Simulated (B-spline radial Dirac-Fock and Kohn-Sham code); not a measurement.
Compton profile of U⁴³⁺

System: uranium as U⁴³⁺, configuration 1s2 2s2 2p6 3s2 3p6 3d10 4s2 4p6 4d10 4f3.

Model: the impulse approximation on Dirac-Fock densities. Program: a radial B-spline solver. pz is in atomic units of momentum; subshell profiles are per electron, for a selection of subshells; open shells are spread over both j values by their weights.

```
 pz   J total  J 1s1/2   J 3d3/2   J 4f5/2   J 4f7/2
  0     2.021  0.00743    0.0241    0.0400    0.0404
0.6     2.016  0.00743    0.0241    0.0400    0.0404
0.8     2.011  0.00743    0.0241    0.0400    0.0404
  1     2.006  0.00743    0.0241    0.0400    0.0404
1.2     1.999  0.00743    0.0241    0.0400    0.0404
1.4     1.991  0.00743    0.0241    0.0400    0.0404
1.6     1.981  0.00743    0.0241    0.0400    0.0404
1.8     1.970  0.00742    0.0241    0.0400    0.0404
  2     1.958  0.00742    0.0241    0.0400    0.0404
2.5     1.921  0.00742    0.0241    0.0400    0.0404
  3     1.876  0.00741    0.0241    0.0400    0.0404
  4     1.758  0.00740    0.0241    0.0399    0.0403
  5     1.610  0.00738    0.0240    0.0395    0.0399
  7     1.268  0.00733    0.0238    0.0367    0.0369
 10    0.8335  0.00723    0.0225    0.0267    0.0266
 15    0.4689  0.00699    0.0175   0.00983   0.00957
 20    0.2917  0.00668    0.0111   0.00285   0.00271
 30    0.1236  0.00589   0.00321  0.000238  0.000217
 40   0.05970  0.00500  0.000839  2.64e-05  2.30e-05
 60   0.01960  0.00333  7.29e-05    < 1e-6    < 1e-6
100  0.004628  0.00132  1.89e-06    < 1e-6    < 1e-6
```

J(0) = 2.021. The 4d5/2 subshell gives the largest part, 16 %.

Mean momentum ⟨p⟩ by subshell (a.u.): 1s1/2 111, 2s1/2 39.6, 2p1/2 51.3, 2p3/2 41.3, 3s1/2 19.8, 3p1/2 23.5, 3p3/2 20.6, 3d3/2 24.6, 3d5/2 23.7, 4s1/2 11.4, 4p1/2 12.8, 4p3/2 11.7, 4d3/2 13.2, 4d5/2 12.8, 4f5/2 14.3, 4f7/2 14.2.

Values without a named source are computed, but for edge energies of neutral atoms, which are taken from tables.
